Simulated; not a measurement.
Cost and result for the atomization energy of CH$_{6}$AlBO, SMILES `OC[BH][AlH2]` (10 atoms, 9 bonds).

Cartesian coordinates in Å:
```
O 1.086 1.642 1.267
C 0.867 0.521 0.432
B -0.627 0.226 0.132
Al -1.334 -1.369 -1.083
H 2.031 1.751 1.398
H 1.385 0.630 -0.540
H 1.302 -0.400 0.865
H -1.436 0.963 0.633
H -1.582 -1.172 -2.646
H -1.693 -2.792 -0.458
```

Total charge 0; spin multiplicity 1. The geometry is a stationary point of PBE0-D4/def2-TZVP. It is one conformer, not always the lowest. Program: an electronic-structure code. All runs use 2 threads of an Arm Neoverse V2 on a shared host. Times are those of one run each, without the atoms' runs, and a repeat can differ threefold. Electronic energies, without spin–orbit coupling; frozen cores. CCSD(T)/CBS adds CCSD(T) − MP2 in def2-TZVPP to the MP2 limit, and its time is that of the two runs behind it. T1 = 0.011.

CCSD(T)/CBS is a level of theory with its own doubt, some kJ/mol a heavy atom from the limit and from the frozen cores, so smaller differences don't rank the functionals.

```
                             level  functions  wall time
            LDA (SPW92)/def2-TZVPP        219      1.5 s
                BLYP-D4/def2-TZVPP        219      2.8 s
                  CCSD(T)/def2-SVP         90      3.4 s
               BHLYP-D4/def2-TZVPP        219      3.5 s
                 B2PLYP/def2-TZVPP        219        6 s
r2SCAN-D4/def2-TZVPP (with forces)        219      6.5 s
             r2SCANh-D4/def2-TZVPP        219      6.5 s
                ωB97X-V/def2-TZVPP        219       10 s
                 B97M-V/def2-TZVPP        219       12 s
  ωB97M-V/def2-TZVPP (with forces)        219       14 s
                    MP2/def2-QZVPP        421       26 s
                CCSD(T)/def2-TZVPP        219       90 s
                 CCSD(T)/CBS(def2)          –      120 s
```

What atomization energy does each give, and how far from CCSD(T)/CBS? (An estimate is asked.)

The calculation gave: 
```csv
level,atomization (kJ/mol),difference from CCSD(T)/CBS,per bond
LDA (SPW92)/def2-TZVPP,3692.5,449.8,50.0
BLYP-D4/def2-TZVPP,3235.2,-7.5,-0.8
CCSD(T)/def2-SVP,3073.7,-169.0,-18.8
BHLYP-D4/def2-TZVPP,3169.0,-73.7,-8.2
B2PLYP/def2-TZVPP,3210.7,-32.0,-3.6
r2SCAN-D4/def2-TZVPP (with forces),3261.5,18.8,2.1
r2SCANh-D4/def2-TZVPP,3242.4,-0.3,0.0
ωB97X-V/def2-TZVPP,3260.3,17.6,2.0
B97M-V/def2-TZVPP,3279.3,36.6,4.1
ωB97M-V/def2-TZVPP (with forces),3257.6,14.9,1.7
MP2/def2-QZVPP,3243.2,0.5,0.1
CCSD(T)/def2-TZVPP,3161.5,-81.2,-9.0
CCSD(T)/CBS(def2),3242.7,0.0,0.0
```

From BLYP to BHLYP (50 % exact exchange), in def2-TZVPP and without D4, the atomization energy moves by −51.9 kJ/mol: exact exchange takes away binding that semilocal exchange gives to molecules. In def2-TZVPP, CCSD(T) changes the Hartree–Fock value by +762.0 kJ/mol (the triples alone add +38.6 kJ/mol) and MP2 changes it by +795.6 kJ/mol; breaking electron pairs costs correlation energy, which Hartree–Fock lacks. At CCSD(T), def2-SVP lies −169.0 kJ/mol from the extrapolated value and def2-TZVPP −81.2 kJ/mol: correlation converges slowly with the basis, and small sets miss more of it in the bonded molecule than in its fragments.
